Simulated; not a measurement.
Reaction (substitution at a C–Si bond): `C[Si]1(F)[SiH2]S1` + `C1CNC1` → `CN1CCC1` + `F[SiH]1[SiH2]S1`

Program: an electronic-structure code. Geometries: PBE0-D4/def2-TZVP. ΔE: electronic, gas phase. CCSD(T)/CBS is the MP2 limit (def2-TZVPP, def2-QZVPP) plus CCSD(T) − MP2 in def2-TZVPP, frozen cores.

```
            species  CCSD(T)/CBS(def2) energy (Eh)
`C[Si]1(F)[SiH2]S1`                    -1116.89594
           `C1CNC1`                     -173.02676
          `CN1CCC1`                     -212.28357
  `F[SiH]1[SiH2]S1`                    -1077.61450
```

(1) Work out ΔE.

Largest T1 diagnostic among the species: 0.014.

## Answers

(1) ΔE = (-212.28357) + (-1077.61450) − (-1116.89594) − (-173.02676) = 0.02463 Eh = +64.7 kJ/mol.

Wall-clock times of runs on species here: PBE0-D4/def2-TZVP vibrational analysis (2 runs), 46 to 83 s each. They ran on 2 to 4 threads of Arm Neoverse V1 or Arm Neoverse V2. Shared hosts; development build.
